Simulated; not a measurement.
All-electron atom: Am L in [Kr] 4d10. Method: non-relativistic Kohn-Sham, LB94 model potential, spin-polarised, spherical densities, point nucleus; relativity is left out, which matters for an element this heavy; computed with a radial shooting solver on a logarithmic mesh with Libxc functionals.

Unscreened Slater integrals over Kohn-Sham orbitals (cm^-1). They are taken over the spin-up orbitals.

integral     value
F0(4d,4d)   638240
F2(4d,4d)   325890
F4(4d,4d)   222150
F0(4d,4p)   623750
F2(4d,4p)   319110
G1(4d,4p)   385100
G3(4d,4p)   249750
F0(4d,4s)   618810
G2(4d,4s)   292190
F0(4d,3d)   816080
F2(4d,3d)   243770
F4(4d,3d)   122690
G0(4d,3d)    74758
G2(4d,3d)    96911
G4(4d,3d)    77064
F0(4p,4p)   612560
F2(4p,4p)   320360
F0(4p,4s)   608030
G1(4p,4s)   409030
F0(4p,3d)   780080
F2(4p,3d)   218030
G1(4p,3d)    69325
G3(4p,3d)    69997
F0(4s,4s)   604060
F0(4s,3d)   766710
G2(4s,3d)    65157
F0(3d,3d)  1484400
F2(3d,3d)   766330
F4(3d,3d)   495420

Time and hardware: the calculation behind this needed 0.15 s of wall time on one thread (processor not recorded).
